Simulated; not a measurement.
C5H5, charge +1, singlet, at a GFN2-xTB geometry (a state made from the parent by changing its charge). Base run: R2SCAN/def2-TZVP.

Input for the program:
Input:
```yaml
crystal:
  periodic: [false, false, false]
  atoms:
    - {symbol: C, position_ang: [0.50074537, 0.81819175, -0.32988210]}
    - {symbol: C, position_ang: [-0.70586189, 1.17009358, -0.08873302]}
    - {symbol: C, position_ang: [-1.00965129, -0.27913191, 0.33848979]}
    - {symbol: C, position_ang: [0.26297918, -1.10749204, 0.19311027]}
    - {symbol: C, position_ang: [1.27133515, -0.33588026, -0.26240290]}
    - {symbol: H, position_ang: [-1.35970528, 2.01262902, -0.11341136]}
    - {symbol: H, position_ang: [-1.34874892, -0.27046700, 1.37881688]}
    - {symbol: H, position_ang: [-1.80242205, -0.67186881, -0.30541626]}
    - {symbol: H, position_ang: [0.29282264, -2.15544713, 0.43482971]}
    - {symbol: H, position_ang: [2.30077447, -0.50953277, -0.49831117]}
basis:
  gaussian:
    orbitals: def2-TZVP
hamiltonian:
  xc: r2scan
total_charge: 1
```

Variants of this job, named by their change:

| change | ΔE vs base (kcal/mol) |
|---|---|
| base | 0.000 |
| point_charge = charge:-1.0 position_ang:-2.8509, -4.9894, 0.2232 | -59.88 |
| final_grid = 14, 28, 59 | -0.003 |
| nuclear_model = gaussian | 0.011 |
| point_charge = charge:1.0 position_ang:-0.65, -5.522, -1.1772 | 57.01 |
| accuracy = high | 0.002 |
| final_grid = 4, 8, 17 | -3.17 |
| final_grid = 10, 20, 41 | -0.033 |
| fitting.mean_field = def2-universal-JKFIT | -0.055 |
| lower_state_search = full | 0.000 |
| final_grid = 6, 12, 29 | 0.425 |
